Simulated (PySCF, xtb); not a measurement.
C₃H₆BNO, SMILES B1(CN=CO1)C.

GFN2-xTB (xtb 6.7.1) at its own geometry gives an orbital gap of 3.96 eV and a dipole moment of 1.62 D.

Coordinates come from a ωB97X-D3(BJ)/def2-SVP optimisation. The structure was generated by enumeration, and PubChem lists no compound with its InChIKey, so it may never have been made. The values are those of a single conformer.

Task: What does ωB97X/def2-TZVP run with PySCF give? (Estimate from the structure and the level; the computed values follow.)

Result: gap 12.07 eV (levels -10.18 and 1.89 eV), dipole 1.61 D.
